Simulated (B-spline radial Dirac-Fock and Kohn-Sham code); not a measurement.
# Energy-loss ionisation edge O4 (5d3/2) of Bi

System: the free bismuth atom in the configuration [Xe] 4f14 5d10 6s2 6p3. These are calculated numbers from a B-spline atomic structure program; the model is the first Born approximation with generalised oscillator strengths from a Dirac-Hartree-Slater potential (longitudinal and transverse terms; continuum final states only, so no white lines or fine structure). The edge is taken at 34.64 eV (orbital energy of the model).

Edge shape dσ/dE in barn per eV:

```csv
E − edge (eV),"60 kV, 10 mrad","120 kV, 10 mrad","200 kV, 5 mrad"
1,4240,2920,1980
3,5420,3730,2550
6,9600,6530,4560
10,20400,13800,9770
15,30400,20800,14600
20,25300,17400,12200
30,12200,8600,5880
40,5990,4340,2900
50,3080,2290,1490
65,1260,976,609
80,577,467,279
100,228,194,110
125,80.9,71.8,39.2
150,33.0,29.9,16.2
200,9.96,8.80,5.17
250,6.27,5.43,3.40
300,5.01,4.44,2.80
```

For the first setting the maximum lies 15 eV above the edge. The intensity 300 eV above the edge is 0.016 % of the maximum.
